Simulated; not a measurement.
Reaction (ligand exchange at the Si–C bond): `C[Si](C)(N)N` + NH₃ → `C[Si](N)(N)N` + CH₄

Computed with an electronic-structure code on PBE0-D4/def2-TZVP structures; ΔE is electronic, products minus reactants. CCSD(T)/CBS adds triple-zeta CCSD(T) − MP2 to the extrapolated MP2 energy (def2 sets, frozen cores). This one scheme is used for every species. Functionals use def2-TZVPP. B3LYP here is the variant with VWN-RPA as its local correlation; programs differ in this. One conformer a species, not always the lowest.

```tsv
level	ΔE (eV)
B3LYP-D4	-0.76
CCSD(T)/def2-SVP	-0.73
SCS-MP2/def2-TZVPP	-0.76
CCSD/CBS(def2)	-0.74
```

Problem. What does CCSD(T)/CBS give? (An estimate is asked.)

Solution. The calculation gave: -0.73 eV. The listed levels differ from it by -0.03, 0.00, -0.03, -0.01 eV.

Largest T1 diagnostic among the species: 0.009.

Leaving LDA and LC-ωPBE aside and taking each functional with its dispersion term where it has one, the values, not all of them listed here, spread over 0.11 eV, from BHLYP-D4 to PBE-D4. LDA lies −0.04 eV from PBE without D4. In def2-TZVPP, CCSD(T) changes the Hartree–Fock value by +0.09 eV (the triples alone add +0.01 eV) and MP2 changes it by +0.08 eV.

CCSD(T)/CBS has its own doubt, a few kJ/mol and more with outer-core shells, so smaller differences from it don't rank the levels.

Wall times of runs on species here (4 to 15 atoms): PBE0-D4/def2-TZVPP single point (4 runs), 0.25 to 2.9 s each; CCSD(T)/def2-TZVPP single point (4 runs), 0.55 s to 3 min each. They ran on 2 to 4 threads of various AMD EPYC and Intel Xeon processors (where recorded). Some hosts were shared, so the times are rough. The program was a development build.
